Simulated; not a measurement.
One change: `F/C(Br)=C\[SiH3]` becomes `C=N/C(F)=C/[SiH3]`.

PBE0-D4/def2-TZVP geometries, multiplicity 1. Each molecule was computed in one conformer, which needn't be the lowest.

Scalar relativity is left out up to krypton. Spin–orbit coupling is left out; it splits and shifts lone-pair levels of the heavy atoms by tenths of an eV.

| property | `F/C(Br)=C\[SiH3]` |
| --- | --- |
| size of the dipole moment (B3LYP/def2-TZVPP) / D | 1.02 |
| HOMO energy (ωB97M-V/def2-TZVPP) / eV | -9.80 |
| LUMO energy (PBE0/def2-TZVPP) / eV | -0.85 |
| HOMO–LUMO gap (ωB97M-V/def2-TZVPP) / eV | 11.01 |
| size of the dipole moment (ωB97M-V/def2-TZVPP) / D | 1.01 |
| LUMO energy (ωB97M-V/def2-TZVPP) / eV | 1.21 |

**Question.** Give the same properties after the change, and the shifts. (Estimate.)

**Answer.** Computed: 
```
                                          property  `C=N/C(F)=C/[SiH3]`  shift
  size of the dipole moment (B3LYP/def2-TZVPP) / D                 1.29   0.27
             HOMO energy (ωB97M-V/def2-TZVPP) / eV                -9.56   0.24
                LUMO energy (PBE0/def2-TZVPP) / eV                -1.94  -1.09
           HOMO–LUMO gap (ωB97M-V/def2-TZVPP) / eV                 9.69  -1.32
size of the dipole moment (ωB97M-V/def2-TZVPP) / D                 1.52   0.51
             LUMO energy (ωB97M-V/def2-TZVPP) / eV                 0.14  -1.07
```

With PBE0 the HOMO rises by 0.18 eV and the LUMO falls by 1.09 eV, so the gap narrows by about 1.27 eV. PBE moves the HOMO by 0.03 eV and ωB97M-V by 0.24 eV. Dipoles are sizes alone; their direction can turn.

B3LYP here is the variant with VWN-RPA as its local correlation; programs differ in this.

Positive LUMOs are unbound, so they and the gaps depend on the basis.

Wall-clock times of runs on species here (9 to 12 atoms): PBE0-D4/def2-TZVPP single point (2 runs), 2.3 to 3.6 s each; B97M-V/def2-TZVPP single point, 9.5 s; wB97M-V/def2-TZVPP single point (2 runs), 7.5 to 13 s each; PBE0-D4/def2-TZVP relaxation (2 runs), 22 to 29 s each; PBE0-D4/def2-TZVP vibrational analysis, 2.6 min. They ran on 4 threads of Arm Neoverse V1 or Intel Xeon Platinum 8488C (where recorded). Some hosts were shared with other jobs. The program was a development build.
